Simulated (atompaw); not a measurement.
Ag (Z = 47): PAW (atompaw) pseudisation with PBEsol, non-relativistic reference atom.

Input for atompaw 4.2.0.5:

```
Ag 47
GGA-PBESOL loggrid 1500 logderivrange -8 5 326
5 5 4 0 0 0
5 0 1
5 1 0
0 0 0
c
c
c
v
v
c
c
v
v
c
v
3
1.75 1.70 1.55 1.05
n
n
y
-0.2
n
y
0.2
y
1.95
n
custom polynom vanderbiltortho gaussian
4 0 troulliermartins
1.55
1.30
1.75
1.65
1.35
1.35
1.75
1.75
PWSCFOUT
UPFDX 0.0125d0 UPFXMIN -7.d0 UPFZMESH 47.d0
END
```

Command:

```bash
atompaw < Ag.input > Ag.log
```

Output (summary file):

```
Completed calculations for Ag (AE)

 Exchange-correlation type: GGA, Perdew-Burke-Ernzerhof modified (PBEsol)

 Radial integration grid is logarithmic
 r0 =   1.8425370E-04 h =   8.6599239E-03   n =      1500 rmax =   8.0000000E+01

 Non-relativistic calculation

 AEatom converged in  35 iterations
   nz     =  47.00
   delta  =       7.472382187826E-17

 All Electron Orbital energies:
  n  l      occupancy      energy
  1  0      2.0000000E+00 -1.8018330E+03
  2  0      2.0000000E+00 -2.5983731E+02
  3  0      2.0000000E+00 -4.7391641E+01
  4  0      2.0000000E+00 -6.4412853E+00
  5  0      1.0000000E+00 -2.9384157E-01
  2  1      6.0000000E+00 -2.4183192E+02
  3  1      6.0000000E+00 -4.0134544E+01
  4  1      6.0000000E+00 -4.1625512E+00
  5  1      0.0000000E+00 -5.1515283E-02
  3  2      1.0000000E+01 -2.6708104E+01
  4  2      1.0000000E+01 -5.8197652E-01

 Total energy
   Total                    :   -10394.37727577724763

 ---
 Completed calculations for Ag (SC)

 Exchange-correlation type: GGA, Perdew-Burke-Ernzerhof modified (PBEsol)

 Radial integration grid is logarithmic
 r0 =   1.8425370E-04 h =   8.6599239E-03   n =      1500 rmax =   8.0000000E+01

 Non-relativistic calculation

 SCatom converged in   2 iterations
   nz     =  47.00
   delta  =       8.098179346984E-17

 Valence Electron Orbital energies:
  n  l      occupancy      energy
   4  0      2.0000000E+00 -6.4412853E+00
   5  0      1.0000000E+00 -2.9384157E-01
   4  1      6.0000000E+00 -4.1625512E+00
   5  1      0.0000000E+00 -5.1515283E-02
   4  2      1.0000000E+01 -5.8197652E-01

 Total energy
   Total                    :   -10394.37727577831720
   Valence                  :     -543.51820755893823

 PAW parameters:
       lmax =            3
         rc =    1.7557525566507175
        irc =         1059
   rc_shape =    1.7107212042545639
    rc_vloc =    1.5552636970068303
    rc_core =    1.0532620684349268
   Vloc: Norm-conserving Troullier-Martins with l= 4;e=   0.0000E+00
   Projector type: polynomial pseudization + Vanderbilt ortho.
   Gaussian compensation charge shape with gausstol =   1.0000E-04

 Number of basis functions     8
 No.   n  nodes  l      Energy         Cp coeff         Occ
  1    4    3    0   -0.6441285E+01  0.7132913E+01  0.2000000E+01
  2    5    4    0   -0.2938416E+00  0.6921529E+02  0.1000000E+01
  3    4    2    1   -0.4162551E+01  0.2926052E+01  0.6000000E+01
  4    5    3    1   -0.5151528E-01  0.1131743E+03  0.0000000E+00
  5    4    1    2   -0.5819765E+00  0.5797622E+03  0.1000000E+02
  6  999    2    2   -0.2000000E+00  0.1185296E+03  0.0000000E+00
  7  999    0    3    0.2000000E+00 -0.1931161E+03  0.0000000E+00
  8  999    1    3    0.1950000E+01 -0.6323208E+02  0.0000000E+00

 Eigenvalues of overlap operator (in the basis of projectors):
    1        8.78524885E-02
    2        5.39325074E-01
    3        3.01767735E+00
    4        6.97523570E+00
    5        4.67427239E+02
    6        1.45229492E+03
    7        1.36479720E+04
    8        2.17070735E+04

 Orbital leakage outside PAW augmentation regions
   orb  is_core?  %out_of_sphere
   1 0    T           0.00
   2 0    T           0.00
   3 0    T           0.00
   4 0    F           1.88
   5 0    F          92.68
   2 1    T          -0.00
   3 1    T           0.00
   4 1    F           4.06
   5 1    F          98.40
   3 2    T           0.00
   4 2    F          23.49

 Summary of PAW energies
   Total valence energy     :   -543.51968823952382
   Smooth energy            :    162.82788890904087
   One center               :   -706.34757714856471
   Smooth kinetic           :     85.75452073078741
   Vloc energy              :     -1.41136855015132
   Smooth exch-corr         :    -24.59486869863454
   One-center xc            :   -262.13165017531389
```

Note: ghost state, extra bound levels that the all-electron valence spectrum of the same l lacks: s at -4.1 eV. A true bound ghost makes a file unfit for plane-wave use.

The run took about 0.91 s on one core of a shared server CPU.
